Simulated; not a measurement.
The terbium ion Tb4+, configuration [Xe] 4f(5/2: 6, 7/2: 0) 5d(3/2: 1, 5/2: 0) (not the ground configuration).

All-electron calculation, Dirac Kohn-Sham, PBE, spin-unpolarised, spherical densities, finite nucleus; Fermi nuclear charge, rms radius 5.06 fm. Program: a radial shooting solver on a logarithmic mesh with Libxc functionals.

Energy parts (eV):
| part | energy |
|---|---|
| total | -318758.59 |
| kinetic | 348599.14 |
| electron-nucleus | -780982.05 |
| Hartree | 120559.58 |
| exchange-correlation | -6935.26 |

Orbitals (lengths in bohr, moments of r in powers of bohr; r(max) is where P^2 peaks; r(90%) holds 90 % of the orbital's charge):
[
 {"orbital": "1s1/2", "occ.": "2", "eigenvalue (eV)": "-51856.35", "r(90%)": "0.0389", "r(max)": "0.01364", "<r^2>": "0.0006317", "<1/r>": "73.09", "small-component weight": "5.88e-02"},
 {"orbital": "2s1/2", "occ.": "2", "eigenvalue (eV)": "-8644.633", "r(90%)": "0.142", "r(max)": "0.07767", "<r^2>": "0.009832", "<1/r>": "17.47", "small-component weight": "1.30e-02"},
 {"orbital": "2p1/2", "occ.": "2", "eigenvalue (eV)": "-8218.247", "r(90%)": "0.125", "r(max)": "0.05859", "<r^2>": "0.007126", "<1/r>": "17.45", "small-component weight": "1.31e-02"},
 {"orbital": "2p3/2", "occ.": "4", "eigenvalue (eV)": "-7471.872", "r(90%)": "0.134", "r(max)": "0.06452", "<r^2>": "0.008357", "<1/r>": "15.35", "small-component weight": "1.21e-02"},
 {"orbital": "3s1/2", "occ.": "2", "eigenvalue (eV)": "-1969.131", "r(90%)": "0.351", "r(max)": "0.2200", "<r^2>": "0.06540", "<1/r>": "6.375", "small-component weight": "4.14e-03"},
 {"orbital": "3p1/2", "occ.": "2", "eigenvalue (eV)": "-1783.644", "r(90%)": "0.344", "r(max)": "0.2073", "<r^2>": "0.06083", "<1/r>": "6.291", "small-component weight": "4.08e-03"},
 {"orbital": "3p3/2", "occ.": "4", "eigenvalue (eV)": "-1629.638", "r(90%)": "0.362", "r(max)": "0.2198", "<r^2>": "0.06783", "<1/r>": "5.758", "small-component weight": "3.81e-03"},
 {"orbital": "3d3/2", "occ.": "4", "eigenvalue (eV)": "-1309.840", "r(90%)": "0.334", "r(max)": "0.1745", "<r^2>": "0.05398", "<1/r>": "5.637", "small-component weight": "3.68e-03"},
 {"orbital": "3d5/2", "occ.": "6", "eigenvalue (eV)": "-1276.269", "r(90%)": "0.340", "r(max)": "0.1780", "<r^2>": "0.05594", "<1/r>": "5.505", "small-component weight": "3.61e-03"},
 {"orbital": "4s1/2", "occ.": "2", "eigenvalue (eV)": "-440.9034", "r(90%)": "0.774", "r(max)": "0.5043", "<r^2>": "0.3279", "<1/r>": "2.678", "small-component weight": "1.33e-03"},
 {"orbital": "4p1/2", "occ.": "2", "eigenvalue (eV)": "-368.0119", "r(90%)": "0.798", "r(max)": "0.5078", "<r^2>": "0.3434", "<1/r>": "2.573", "small-component weight": "1.26e-03"},
 {"orbital": "4p3/2", "occ.": "4", "eigenvalue (eV)": "-333.1884", "r(90%)": "0.840", "r(max)": "0.5339", "<r^2>": "0.3805", "<1/r>": "2.393", "small-component weight": "1.16e-03"},
 {"orbital": "4d3/2", "occ.": "4", "eigenvalue (eV)": "-212.8537", "r(90%)": "0.912", "r(max)": "0.5392", "<r^2>": "0.4291", "<1/r>": "2.183", "small-component weight": "9.96e-04"},
 {"orbital": "4d5/2", "occ.": "6", "eigenvalue (eV)": "-206.4686", "r(90%)": "0.927", "r(max)": "0.5476", "<r^2>": "0.4432", "<1/r>": "2.139", "small-component weight": "9.70e-04"},
 {"orbital": "5s1/2", "occ.": "2", "eigenvalue (eV)": "-97.1411", "r(90%)": "1.78", "r(max)": "1.144", "<r^2>": "1.750", "<1/r>": "1.073", "small-component weight": "3.15e-04"},
 {"orbital": "5p1/2", "occ.": "2", "eigenvalue (eV)": "-75.5428", "r(90%)": "1.97", "r(max)": "1.229", "<r^2>": "2.102", "<1/r>": "0.9698", "small-component weight": "2.64e-04"},
 {"orbital": "5p3/2", "occ.": "4", "eigenvalue (eV)": "-69.9174", "r(90%)": "2.08", "r(max)": "1.296", "<r^2>": "2.338", "<1/r>": "0.9094", "small-component weight": "2.39e-04"},
 {"orbital": "4f5/2", "occ.": "6", "eigenvalue (eV)": "-62.6358", "r(90%)": "1.23", "r(max)": "0.5346", "<r^2>": "0.6926", "<1/r>": "1.689", "small-component weight": "6.37e-04"},
 {"orbital": "4f7/2", "occ.": "0", "eigenvalue (eV)": "-61.6645", "r(90%)": "1.25", "r(max)": "0.5389", "<r^2>": "0.7067", "<1/r>": "1.672", "small-component weight": "6.27e-04"},
 {"orbital": "5d3/2", "occ.": "1", "eigenvalue (eV)": "-40.0048", "r(90%)": "2.74", "r(max)": "1.592", "<r^2>": "3.905", "<1/r>": "0.6945", "small-component weight": "1.46e-04"},
 {"orbital": "5d5/2", "occ.": "0", "eigenvalue (eV)": "-39.3362", "r(90%)": "2.78", "r(max)": "1.618", "<r^2>": "4.026", "<1/r>": "0.6826", "small-component weight": "1.42e-04"}
]

The highest occupied level is 5d3/2 at -40.005 eV. The configuration is held as typed, so some empty levels lie below it. The electron density at the nucleus is 6.868e+05 e/bohr^3. Summed over all electrons, <r^2> = 33.50 bohr^2, which gives a Langevin (diamagnetic) susceptibility term of -26.5 x 10^-6 cm^3/mol.

The run behind this took 0.13 s of wall time on one thread (processor not recorded).
